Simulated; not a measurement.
Values are calculated unless marked as measured or tabulated.
All-electron atom: Ra4+ in [Xe] 4f14 5d10 6s1.75 6p4 7p0.25 (fractional occupations, a model configuration). Level of theory: scalar-relativistic Kohn-Sham, PBE, spin-unpolarised, spherical densities, point nucleus (a radial shooting solver on a logarithmic mesh with Libxc functionals).

Normalised radial functions P(r) = r R(r), r in bohr:

r               6s       6d
0.0005686   0.0382   0.0000
0.0006673   0.0427   0.0000
0.000783    0.0476   0.0000
0.0009116   0.0528   0.0000
0.00107     0.0586   0.0000
0.001255    0.0649   0.0000
0.001473    0.0716   0.0000
0.001715    0.0783   0.0000
0.002013    0.0856   0.0000
0.002362    0.0929   0.0001
0.002772    0.1001   0.0001
0.003253    0.1068   0.0002
0.003786    0.1124   0.0002
0.004443    0.1169   0.0004
0.005214    0.1194   0.0006
0.006119    0.1191   0.0009
0.007124    0.1154   0.0013
0.00836     0.1071   0.0020
0.00981     0.0931   0.0029
0.01151     0.0728   0.0044
0.01351     0.0454   0.0066
0.01573     0.0131   0.0095
0.01846    -0.0267   0.0139
0.02166    -0.0703   0.0200
0.02542    -0.1138   0.0285
0.02959    -0.1498   0.0391
0.03472    -0.1753   0.0536
0.04075    -0.1801   0.0716
0.04782    -0.1569   0.0928
0.05612    -0.1018   0.1158
0.06533    -0.0221   0.1371
0.07666     0.0796   0.1548
0.08997     0.1783   0.1620
0.1056      0.2445   0.1521
0.1229      0.2501   0.1216
0.1442      0.1779   0.0646
0.1693      0.0315  -0.0142
0.1986     -0.1513  -0.1031
0.2331     -0.3048  -0.1821
0.2714     -0.3586  -0.2258
0.3184     -0.2748  -0.2183
0.3737     -0.0563  -0.1464
0.4385      0.2247  -0.0189
0.5105      0.4470   0.1285
0.5991      0.5298   0.2717
0.7031      0.4020   0.3593
0.825       0.0869   0.3576
0.9682     -0.3183   0.2549
1.127      -0.6695   0.0769
1.323      -0.9030  -0.1605
1.552      -0.9521  -0.4024
1.822      -0.8366  -0.5993
2.121      -0.6346  -0.7070
2.488      -0.4035  -0.7181
2.92       -0.2156  -0.6347
3.427      -0.0954  -0.4899
4.022      -0.0341  -0.3262
4.682      -0.0102  -0.1904
5.494      -0.0022  -0.0901
6.447      -0.0003  -0.0343
7.566      0.0000  -0.0101
8.808      0.0000  -0.0024
10.34      0.0000  -0.0004
12.13      0.0000  0.0000

6s: eigenvalue -71.500 eV, 5 radial nodes at r = 0.0166, 0.0677, 0.174, 0.386, 0.855 bohr, <r> = 1.61 bohr, 90 % of the charge inside 2.28 bohr. 6d (empty): eigenvalue -30.174 eV, 3 radial nodes at r = 0.165, 0.448, 1.19 bohr, <r> = 2.60 bohr, 90 % of the charge inside 3.74 bohr.

Time and hardware: the calculation behind this took 0.14 s of wall time on one thread (processor not recorded).
